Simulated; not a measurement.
The lawrencium ion Lr2+, configuration [Rn] 5f14 6f1 (not the ground configuration). Method: scalar-relativistic Kohn-Sham, PBE, spin-polarised, spherical densities, finite nucleus; open shells are filled with parallel spins first (spin-orbit coupling, left out, can overturn this in heavy ions); Fermi nuclear charge, rms radius 5.95 fm (estimated from 0.836 A^(1/3) + 0.57 fm); computed with a radial shooting solver on a logarithmic mesh with Libxc functionals.

Local quantities along the radius. ELF = 1/(1 + alpha^2) is the electron localisation function; alpha = (tau - tau_W)/tau_unif compares the Pauli kinetic energy density with that of the uniform gas (summed over spins); s = |grad rho|/(2 (3 pi^2)^(1/3) rho^(4/3)) is the reduced gradient; -r V(r) is the screened charge that the Kohn-Sham potential of spin up presents (atomic units); 4 pi r^2 rho is in e/bohr. tau is taken from the large components.

r (bohr),ELF,alpha,s,-r V(r),4 pi r^2 rho
0.001562,0.999,0.02698,0.8037,101.8,66.04
0.001848,0.999,0.03153,0.7651,101.6,77.68
0.002186,0.999,0.03756,0.7354,101.3,90.32
0.002586,0.998,0.04576,0.7143,101.0,103.6
0.003059,0.997,0.05718,0.7016,100.6,117.1
0.003618,0.995,0.07354,0.6970,100.2,129.9
0.00428,0.991,0.09772,0.7005,99.69,141.1
0.005063,0.982,0.1346,0.7117,99.11,149.6
0.005989,0.964,0.1925,0.7293,98.45,154.5
0.007029,0.927,0.2800,0.7493,97.72,155.2
0.008314,0.846,0.4267,0.7670,96.85,151.8
0.009835,0.700,0.6545,0.7678,95.84,145.3
0.01163,0.517,0.9668,0.7303,94.69,138.1
0.01376,0.379,1.281,0.6352,93.38,133.8
0.01628,0.335,1.408,0.4934,91.89,136.0
0.01926,0.391,1.248,0.3602,90.23,147.3
0.02278,0.525,0.9514,0.2903,88.36,166.9
0.02695,0.665,0.7097,0.2909,86.27,189.4
0.03188,0.742,0.5899,0.3387,83.92,206.1
0.03771,0.736,0.5987,0.4074,81.30,208.9
0.04426,0.640,0.7499,0.4648,78.55,197.0
0.05235,0.463,1.077,0.4663,75.38,177.5
0.06193,0.351,1.359,0.3605,71.93,166.2
0.07326,0.409,1.203,0.2272,68.24,174.1
0.08666,0.581,0.8484,0.2014,64.32,194.9
0.1025,0.693,0.6651,0.2759,60.13,206.4
0.1213,0.655,0.7253,0.3835,55.72,190.5
0.1434,0.458,1.088,0.4320,51.14,156.7
0.1697,0.325,1.441,0.3036,46.43,135.4
0.2007,0.453,1.099,0.1622,41.76,142.2
0.2356,0.652,0.7307,0.2006,37.33,155.5
0.2787,0.708,0.6420,0.3398,32.80,145.2
0.3296,0.579,0.8523,0.4959,28.49,107.8
0.3899,0.335,1.408,0.5166,24.44,71.60
0.4613,0.328,1.430,0.3009,20.69,57.55
0.5456,0.556,0.8929,0.2285,17.27,57.74
0.6455,0.642,0.7470,0.3187,14.08,54.81
0.7635,0.574,0.8619,0.4200,11.26,44.51
0.9032,0.483,1.034,0.4757,8.921,32.82
1.068,0.466,1.070,0.5028,7.099,23.76
1.264,0.507,0.9857,0.5714,5.742,16.87
1.483,0.525,0.9518,0.7198,4.803,11.26
1.755,0.462,1.079,0.9951,4.094,6.372
2.076,0.299,1.530,1.456,3.580,2.986
2.455,0.100,2.997,2.188,3.236,1.146
2.904,0.012,9.083,2.914,3.056,0.3931
3.436,0.004,16.21,1.868,2.626,0.1841
4.064,0.010,9.897,0.3461,2.880,0.1830
4.808,0.020,6.992,0.4875,2.829,0.2186
5.687,0.025,6.184,1.004,2.848,0.2175
6.728,0.021,6.780,1.757,2.653,0.1598
7.895,0.012,9.009,2.765,2.512,0.08891
9.339,0.004,14.94,4.662,2.466,0.03520
11.05,0.001,32.02,8.893,2.399,0.009484
13.07,0.000,94.82,19.62,2.256,0.001573
15.46,0.000,408.8,50.84,2.127,0.0001485

On this mesh the ELF has minima near r = 0.016, 0.062, 0.17, 0.46, 1.1 bohr, which separate the shells, and maxima near 0.032 (0.74), 0.10 (0.69), 0.28 (0.71), 0.65 (0.64), 1.5 (0.52).

Self-consistent cycle (total energy in hartree, residual of the potential): 1: -37466.47442, 3e+01; 2: -37489.75610, 1e+01; 3: -37491.64472, 2e+00; 4: -37490.58352, 9e-01; 5: -37490.76080, 2e-01; 6: -37490.78374, 5e-02; 7: -37490.78570, 2e-03; 8: -37490.78574, 3e-03; 9: -37490.78576, 2e-03; 10: -37490.78576, 5e-04; 11: -37490.78576, 1e-05; 12: -37490.78576, 5e-05; 13: -37490.78576, 8e-07; 14: -37490.78576, 1e-07; 15: -37490.78576, 2e-08; 16: -37490.78576, 1e-08.

The calculation behind this took 0.55 s of wall time on one thread of Arm Neoverse N1. The host was shared, so the time is rough.
